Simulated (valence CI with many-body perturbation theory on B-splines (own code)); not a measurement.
# Questions on Og112+

Method: configuration interaction combined with many-body perturbation theory (CI+MBPT): four valence electrons over a frozen Dirac-Fock core [He], radial functions for each j: 9 s, 9 p, 8 d, 6 f, 3 g, 1 h, with the one-electron correlation potential Σ1, the two-electron term Σ2, the three-electron term Σ3, Breit, model QED; selected CI, second order for the rest, scaled by the run's own slope (own B-spline code, finite nucleus).

The last digits are not significant, and no measured levels were compared; by estimate large intervals hold to a few tenths of a per cent, small ones and those within an open d or f shell to about a per cent. The start configuration was taken from a lighter ion of the sequence.

Levels are named by their leading jj configuration (3d3/2^4 stands for four electrons in 3d with j = 3/2), which in mixed levels can hold well under half, so a name can repeat and another be missing.

Rates and lifetimes use the calculated energies. Strong lines usually hold to 10 to 20 %, long lifetimes can be off by a factor of two.

**Question.** What is the ground level?

**Answer.** (2s^2 2p1/2^2) J=0, composition 67 % 2s2.2p2 3P + 33 % 2s2.2p2 1S.

**Question.** How well does LS coupling describe the low levels?

**Answer.** Among the lowest 20 levels the leading LS term, summed over configurations, holds 68 % on average. For single configurations the figures are 67 % in LS and 99 % in jj coupling. Terms mix most in the J = 1 level at 128010 × 10³ cm⁻¹, where the leading one holds 33 %.

**Question.** Among levels below 345920 × 10³ cm⁻¹, which E1 lines absorb most strongly from the ground level?

**Answer.** to (2s 2p1/2^2 2p3/2) J=1 at 0.07812 nm, f = 0.676; to (2s^2 2p1/2 3d3/2) J=1 at 0.03035 nm, f = 0.666; to (2s 2p1/2^2 3p1/2) J=1 at 0.03389 nm, f = 0.279.

**Question.** Where does the other parity begin?

**Answer.** At (2s 2p1/2^2 2p3/2) J=2, 126530 × 10³ cm⁻¹.

**Question.** Name the longest-lived excited levels whose lifetime is computed, and their main decay.

**Answer.** (2s 2p1/2^2 2p3/2) J=2 at 126530 × 10³ cm⁻¹ lives 3.73 ps, mostly by M2 to (2s^2 2p1/2^2) J=0; (2s^2 2p1/2 2p3/2) J=2 at 123060 × 10³ cm⁻¹ lives 1.24 ps, mostly by E2 to (2s^2 2p1/2^2) J=0.

The calculation behind this took 17 s (wall time) on one thread of Arm Neoverse V1. The host was shared with other jobs.
